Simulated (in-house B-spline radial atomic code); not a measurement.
Ionising Pu⁺ with different functionals

Computed with a radial B-spline atomic code at the basis-set limit: scalar-relativistic (spin-free X2C) Hamiltonian, Fermi nucleus of rms radius 5.8948 fm, spin-polarised at highest spin, spherical fractional occupations for the functionals, and exact exchange of hybrids averaged over the configuration. The ionisation energy is the difference of two self-consistent energies, [Rn] 5f6 7s1 → [Rn] 5f6, without Breit or QED terms; ε is the level of the shell that loses the electron (its least bound occupied spin orbital). There is no spin-orbit coupling in this Hamiltonian.

| method | rung | ΔSCF (eV) | -ε(7s) (eV) |
| --- | --- | --- | --- |
| PBE0 | global hybrid | 11.76 | 9.79 |
| B3LYP | global hybrid | 11.94 | 9.75 |
| TPSSh | global hybrid | 11.62 | 9.33 |
| BHandHLYP | global hybrid | 11.53 | 10.17 |
| r2SCAN0 | global hybrid | 11.62 | 9.89 |
| B97-1 | global hybrid | 11.46 | 9.39 |
| HSE06 | range-separated hybrid | 11.80 | 9.49 |
| wB97X | range-separated hybrid | 11.23 | 11.18 |
| CAM-B3LYP | range-separated hybrid | 11.81 | 10.75 |
| LC-wPBE | range-separated hybrid | 11.46 | 11.54 |

Q: Among the functionals, which spreads more, the ΔSCF values or the orbital energies?

A: The orbital energies: ΔSCF values span about 0.71 eV and the orbital energies 2.21 eV.

Q: How do they compare with the NIST value?

A: NIST lists 11.5 eV ± 0.4 (semi-empirical, ground level to ground level). Errors run from -0.27 to +0.44 eV; all lie within about twice that uncertainty, so the table can't rank the methods.

Timing: 10 timed runs behind this took 0.78 to 4.8 s of wall time each (median 1 s), on one thread (processor not recorded).
